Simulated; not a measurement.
Species: Mc. Configuration: [Rn] 5f14 6d10 7s2 7p3 (a chosen configuration; the ground configuration is not known). All-electron calculation, scalar-relativistic Kohn-Sham, MS2 meta-GGA, spin-polarised, spherical densities, finite nucleus; open shells are filled with parallel spins first (spin-orbit coupling, left out, can overturn this in heavy ions); meta-GGA in the generalised Kohn-Sham scheme; Fermi nuclear charge, rms radius 6.1 fm (estimated from 0.836 A^(1/3) + 0.57 fm). Program: a radial shooting solver on a logarithmic mesh with Libxc functionals.

Normalised radial functions P(r) = r R(r), r in bohr:

```
   r/bohr * 6d up (the largest magnitude, 0.946, reaches the edge; | marks zero)
0.0005125                             *
0.0006014                             *
0.0007058                             *
0.0008282                             *
0.0009719                             *
 0.001141                             *
 0.001338                             *
 0.001583                             *
 0.001858                             *
  0.00218                             *
 0.002559                             *
 0.003003                             *
 0.003524                             *
 0.004135                             *
 0.004853                             *
 0.005695                             *
 0.006683                             *
 0.007842                             *
 0.009203                             *
   0.0108                             *
  0.01267                             |*
  0.01487                             |*
  0.01745                             |*
  0.02065                             | *
  0.02423                             | *
  0.02843                             |  *
  0.03337                             |   *
  0.03916                             |    *
  0.04595                             |     *
  0.05392                             |      *
  0.06328                             |      *
  0.07426                             |      *
  0.08714                             |    *
   0.1023                             | *
     0.12                            *|
   0.1408                        *    |
   0.1653                     *       |
   0.1939                   *         |
   0.2276                     *       |
   0.2692                          *  |
   0.3159                             |   *
   0.3708                             |         *
   0.4351                             |             *
   0.5106                             |            *
   0.5992                             |     *
   0.7031                          *  |
   0.8251               *             |
   0.9683       *                     |
    1.136  *                          |
    1.333  *                          |
    1.565     *                       |
    1.836          *                  |
    2.155               *             |
    2.529                    *        |
    2.968                       *     |
    3.511                          *  |
     4.12                            *|
    4.835                            *|
    5.673                             *
    6.658                             *
    7.813                             *
    9.169                             *
    10.76                             *
```

6d up: eigenvalue -21.680 eV, 3 radial nodes at r = 0.114, 0.289, 0.669 bohr, <r> = 1.48 bohr, 90 % of the charge inside 2.19 bohr.

The run behind this took 0.45 s of wall time on one thread of Arm Neoverse N1. The host was shared, so the time is rough.
